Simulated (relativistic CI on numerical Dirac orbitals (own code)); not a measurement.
# Line list: Forbidden lines, Sg LXVII

Calculated at this level of theory: Dirac-Coulomb-Breit CI, separate exchange-only KLI orbitals for each configuration, QED by a radiative potential, unscaled Slater integrals (own radial code, finite nucleus).

Configuration list (outside the closed core [Ar] 3d10): 4s2 4p6 4d4, 4s2 4p6 4d3 4f, 4s2 4p5 4d5, 4s 4p6 4d5, 4s 4p6 4d4 4f, 4s2 4p6 4d2 4f 5s, 4s2 4p6 4d3 5s, 4s2 4p6 4d3 5p, 4s2 4p6 4d3 5d, 4s2 4p6 4d2 5s 5p, 4s2 4p6 4d3 5g, 4p6 4d6, 4p5 4d7, 4s2 4p6 4d2 5s2, 4s2 4p6 4d 4f 5s2, 4s 4p6 4d2 4f 5s2, 4s2 4p6 4d 5s2 5p. Double excitations out of closed p, d and f shells are left out; levels of such configurations are missing from the list, as are those of other unlisted configurations, and high levels can miss mixing partners.

| λ vac (nm) | Lower | Upper | Type | A (s⁻¹) | gf | Branching (%) |
| --- | --- | --- | --- | --- | --- | --- |
| 7.4348 | 4s2 4p6 4d4 5D_1 [2] | 4s2 4p6 4d4 1S_0 [19] | M1 | 2.68e+06 | 2.22e-06 | 92.5 |
| 8.6599 | 4s2 4p6 4d4 1D_2 [4] | 4s2 4p6 4d4 1D_2 [18] | M1 | 4.21e+05 | 2.37e-06 | 56.9 |
| 9.3176 | 4s2 4p6 4d4 5D_1 [2] | 4s2 4p6 4d4 3F_2 [15] | M1 | 4.40e+05 | 2.86e-06 | 8.7 |
| 9.3949 | 4s2 4p6 4d4 3F_3 [5] | 4s2 4p6 4d4 3F_4 [17] | M1 | 4.27e+06 | 5.09e-05 | 98.2 |
| 9.5098 | 4s2 4p6 4d4 1D_2 [4] | 4s2 4p6 4d4 3F_2 [16] | M1 | 3.93e+06 | 2.67e-05 | 25.0 |
| 9.5913 | 4s2 4p6 4d4 5D_3 [9] | 4s2 4p6 4d4 3F_2 [25] | M1 | 6.59e+06 | 4.55e-05 | 24.8 |
| 9.6480 | 4s2 4p6 4d4 3F_3 [5] | 4s2 4p6 4d4 3F_2 [16] | M1 | 1.17e+07 | 8.17e-05 | 74.3 |
| 9.7969 | 4s2 4p6 4d4 5D_2 [6] | 4s2 4p6 4d4 3D_1 [22] | M1 | 1.70e+07 | 7.34e-05 | 40.4 |
| 9.8374 | 4s2 4p6 4d4 5D_0 [7] | 4s2 4p6 4d4 3D_1 [22] | M1 | 1.50e+07 | 6.55e-05 | 35.7 |
| 9.9047 | 4s2 4p6 4d4 3H_4 [8] | 4s2 4p6 4d4 3G_5 [23] | M1 | 3.12e+06 | 5.05e-05 | 17.2 |
| 10.071 | 4s2 4p6 4d4 5D_2 [6] | 4s2 4p6 4d4 5D_3 [21] | M1 | 2.02e+07 | 2.15e-04 | 56.4 |
| 10.080 | 4s2 4p6 4d4 3F_3 [13] | 4s2 4p6 4d4 3D_3 [26] | M1 | 7.91e+06 | 8.43e-05 | 38.8 |
| 10.084 | 4s2 4p6 4d4 3D_1 [12] | 4s2 4p6 4d4 3F_2 [25] | M1 | 2.69e+06 | 2.05e-05 | 10.1 |
| 10.144 | 4s2 4p6 4d4 1G_4 [3] | 4s2 4p6 4d4 3F_3 [13] | M1 | 7.54e+06 | 8.14e-05 | 73.2 |
| 10.162 | 4s2 4p6 4d4 3H_5 [10] | 4s2 4p6 4d4 3H_6 [24] | M1 | 7.86e+06 | 1.58e-04 | 53.5 |
| 10.179 | 4s2 4p6 4d4 1D_2 [4] | 4s2 4p6 4d4 3F_2 [15] | M1 | 4.40e+06 | 3.42e-05 | 87.0 |
| 10.186 | 4s2 4p6 4d4 3G_4 [14] | 4s2 4p6 4d4 3D_3 [26] | M1 | 2.82e+06 | 3.07e-05 | 13.8 |
| 10.190 | 4s2 4p6 4d4 3F_3 [13] | 4s2 4p6 4d4 3F_2 [25] | M1 | 7.98e+06 | 6.21e-05 | 30.0 |
| 10.202 | 4s2 4p6 4d4 3H_5 [10] | 4s2 4p6 4d4 3G_5 [23] | M1 | 4.73e+06 | 8.11e-05 | 26.0 |
| 10.276 | 4s2 4p6 4d4 3F_2 [15] | 4s2 4p6 4d4 3D_3 [26] | M1 | 3.48e+06 | 3.86e-05 | 17.1 |
| 10.360 | 4s2 4p6 4d4 1I_6 [11] | 4s2 4p6 4d4 3H_6 [24] | M1 | 6.80e+06 | 1.42e-04 | 46.3 |
| 10.366 | 4s2 4p6 4d4 5D_1 [2] | 4s2 4p6 4d4 5D_0 [7] | M1 | 3.55e+07 | 5.73e-05 | 100.0 |
| 10.368 | 4s2 4p6 4d4 3H_4 [8] | 4s2 4p6 4d4 5D_4 [20] | M1 | 2.25e+07 | 3.26e-04 | 69.5 |
| 10.389 | 4s2 4p6 4d4 3F_2 [15] | 4s2 4p6 4d4 3F_2 [25] | M1 | 7.46e+06 | 6.04e-05 | 28.1 |
| 10.403 | 4s2 4p6 4d4 1I_6 [11] | 4s2 4p6 4d4 3G_5 [23] | M1 | 3.45e+06 | 6.16e-05 | 19.0 |
| 10.411 | 4s2 4p6 4d4 5D_1 [2] | 4s2 4p6 4d4 5D_2 [6] | M1 | 2.28e+07 | 1.85e-04 | 81.8 |
| 10.413 | 4s2 4p6 4d4 5D_3 [9] | 4s2 4p6 4d4 5D_3 [21] | M1 | 1.19e+07 | 1.35e-04 | 33.2 |
| 10.430 | 4s2 4p6 4d4 3F_3 [5] | 4s2 4p6 4d4 3G_4 [14] | M1 | 3.10e+06 | 4.55e-05 | 97.6 |
| 10.464 | 4s2 4p6 4d4 5D_3 [9] | 4s2 4p6 4d4 5D_4 [20] | M1 | 7.33e+06 | 1.08e-04 | 22.6 |
| 10.490 | 4s2 4p6 4d4 1D_2 [4] | 4s2 4p6 4d4 3D_1 [12] | M1 | 1.48e+07 | 7.33e-05 | 99.5 |
| 10.543 | 4s2 4p6 4d4 3F_3 [5] | 4s2 4p6 4d4 3F_3 [13] | M1 | 2.47e+06 | 2.89e-05 | 24.0 |
| 10.579 | 4s2 4p6 4d4 1G_4 [3] | 4s2 4p6 4d4 3H_5 [10] | M1 | 8.13e+06 | 1.50e-04 | 99.8 |
| 10.671 | 4s2 4p6 4d4 3D_1 [12] | 4s2 4p6 4d4 3D_1 [22] | M1 | 8.33e+06 | 4.27e-05 | 19.8 |
| 10.694 | 4s2 4p6 4d4 3H_5 [10] | 4s2 4p6 4d4 5D_4 [20] | M1 | 1.41e+06 | 2.18e-05 | 4.4 |
| 10.761 | 4s2 4p6 4d4 3G_4 [14] | 4s2 4p6 4d4 3G_5 [23] | M1 | 6.80e+06 | 1.30e-04 | 37.4 |
| 10.910 | 4s2 4p6 4d4 3P_0 [1] | 4s2 4p6 4d4 5D_1 [2] | M1 | 1.73e+07 | 9.25e-05 | 100.0 |
| 10.920 | 4s2 4p6 4d4 1G_4 [3] | 4s2 4p6 4d4 3H_4 [8] | M1 | 1.55e+07 | 2.50e-04 | 89.6 |
| 11.082 | 4s2 4p6 4d4 1D_2 [4] | 4s2 4p6 4d4 5D_3 [9] | M1 | 7.03e+06 | 9.06e-05 | 40.7 |
| 11.193 | 4s2 4p6 4d4 3F_2 [16] | 4s2 4p6 4d4 3F_2 [25] | M1 | 1.03e+06 | 9.67e-06 | 3.9 |
| 11.251 | 4s2 4p6 4d4 3G_4 [14] | 4s2 4p6 4d4 5D_3 [21] | M1 | 1.43e+06 | 1.91e-05 | 4.0 |
| 11.270 | 4s2 4p6 4d4 3F_3 [5] | 4s2 4p6 4d4 5D_3 [9] | M1 | 1.01e+07 | 1.34e-04 | 58.4 |
| 11.360 | 4s2 4p6 4d4 3F_2 [15] | 4s2 4p6 4d4 5D_3 [21] | M1 | 7.43e+05 | 1.01e-05 | 2.1 |
| 11.384 | 4s2 4p6 4d4 3F_3 [5] | 4s2 4p6 4d4 3H_4 [8] | M1 | 1.79e+06 | 3.12e-05 | 10.3 |
| 11.498 | 4s2 4p6 4d4 1D_2 [4] | 4s2 4p6 4d4 5D_2 [6] | M1 | 4.46e+06 | 4.42e-05 | 16.0 |
| 11.701 | 4s2 4p6 4d4 3F_3 [5] | 4s2 4p6 4d4 5D_2 [6] | M1 | 5.86e+05 | 6.01e-06 | 2.1 |

Terms are leading LS components. Brackets give the number of a level in order of energy, since labels repeat. The list gives strong lines, with weight on those to low levels, among the lowest 200 of 2363 levels, so that lines to higher ones, which can be the strongest, are missing. Levels whose partners in the same complex of configurations lie outside the list can be far off, and so can their lines. Rates are taken at the computed energies, electric ones in the length gauge.

At this charge energies of transitions that change n are usually good to better than 1 %, and those within a shell (Δn = 0) to a few per cent.

LS names give the leading component of a level, which can be under half, so a name can repeat, a term be missing and a line seem to break the LS rules.

The run behind this took 2 s of wall time on one thread of Arm Neoverse V1. The host was shared with other jobs, which can slow a run.
